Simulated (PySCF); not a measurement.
## Field gradients at the hydrogen positions

Compound: Mo(THF)(CO)5, C9H8MoO6 (singlet state).
Cartesian coordinates in Å at the PBE0-D3(BJ)/def2-SVP level; atoms count from 1:
```
atom  x, y, z in Å
Mo1   -0.3220    0.1768   -1.7411
O2     0.0726   -0.0370    0.4845
C3     1.2139    0.5029    1.1543
C4     0.9004    0.3613    2.6328
C5     0.0419   -0.9000    2.6553
C6    -0.7783   -0.7459    1.3875
H7     1.3499    1.5435    0.8255
H8     2.1054   -0.0766    0.8573
H9     1.8069    0.2863    3.2491
H10    0.3204    1.2287    2.9860
H11    0.6770   -1.7979    2.5931
H12   -0.5842   -0.9895    3.5536
H13   -1.0624   -1.7004    0.9210
H14   -1.6940   -0.1510    1.5504
C15   -0.6614    0.3781   -3.6622
O16   -0.8585    0.4987   -4.7913
C17    1.6000   -0.3501   -2.1875
O18    2.6629   -0.6460   -2.4960
C19   -2.2678    0.6958   -1.3833
O20   -3.3671    0.9849   -1.2405
C21    0.2275    2.1441   -1.6957
O22    0.5300    3.2489   -1.7311
C23   -0.8772   -1.7824   -1.9042
O24   -1.1935   -2.8734   -2.0576
```

Level: PBE0/pcSseg-1 (def2-TZVP on Mo) (PySCF, non-relativistic but for the core potentials past Kr); Q(2H) = 0.00286 b; rigid geometry, the same for H and D, with no vibrational averaging.

Question: Rank these positions by the coupling χzz of a deuteron there, largest first.
A. H8 (hydrogen on carbon)
B. H10 (hydrogen on carbon)
C. H9 (hydrogen on carbon)

Answer: C (196 kHz), B (191 kHz), A (184 kHz).

Q: Give the electric field gradient Vzz (the principal value of largest size), its asymmetry and the 2H coupling at each hydrogen.

A: 
```tsv
atom	bonded to	bond length (Å)	Vzz (au)	η	χzz (kHz)
H7	C3	1.100	0.2808	0.07	189
H8	C3	1.104	0.2734	0.06	184
H9	C4	1.099	0.2921	0.01	196
H10	C4	1.102	0.2841	0.01	191
H11	C5	1.102	0.2840	0.01	191
H12	C5	1.099	0.2922	0.01	196
H13	C6	1.100	0.2808	0.07	189
H14	C6	1.104	0.2733	0.06	184
```

Isolated species at its PBE0-D3(BJ)/def2-SVP geometry, gas phase. Atoms past krypton carry effective core potentials; spin–orbit coupling is left out. With a basis this small, the couplings can be 20 % off.

Cost: the PBE0/pcSseg-1 Mo:def2-TZVP NMR shielding run behind this (24 atoms in its input) took 85 s of wall time on 2 threads of Intel Xeon 6975P-C, with a peak memory of 2.7 GiB. The host was shared with other jobs, which can slow a run.
